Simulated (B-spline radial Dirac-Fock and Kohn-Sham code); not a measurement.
Magnetic form factor of the 5d shell of Am²⁵⁺

System: the Am²⁵⁺ ion, configuration 1s2 2s2 2p6 3s2 3p6 3d10 4s2 4p6 4d10 4f14 5s2 5p6 5d2.

These are calculated numbers from an atomic code on a B-spline grid; the model is configuration-average Dirac-Fock orbitals. ⟨j_K⟩ is the integral of the 5d radial density with the spherical Bessel function j_K(4πsr), s = sin θ/λ.

```csv
s (Å⁻¹),⟨j0⟩,⟨j2⟩,⟨j4⟩
0,1.0000,0.0000,0.0000
0.09,0.9659,0.0135,0.0001
0.11,0.9495,0.0200,0.0001
0.13,0.9300,0.0276,0.0003
0.16,0.8956,0.0409,0.0006
0.19,0.8555,0.0562,0.0012
0.23,0.7944,0.0789,0.0024
0.27,0.7263,0.1034,0.0044
0.33,0.6156,0.1409,0.0091
0.4,0.4818,0.1817,0.0178
0.48,0.3354,0.2184,0.0320
0.57,0.1931,0.2414,0.0527
0.69,0.0570,0.2382,0.0840
0.83,-0.0207,0.1942,0.1164
0.99,-0.0294,0.1190,0.1350
1.19,0.0112,0.0364,0.1238
1.43,0.0509,-0.0086,0.0776
```

Radial moments of the shell: ⟨r²⟩ = 0.5789, ⟨r⁴⟩ = 0.4656, ⟨r⁶⟩ = 0.4776 in powers of bohr.
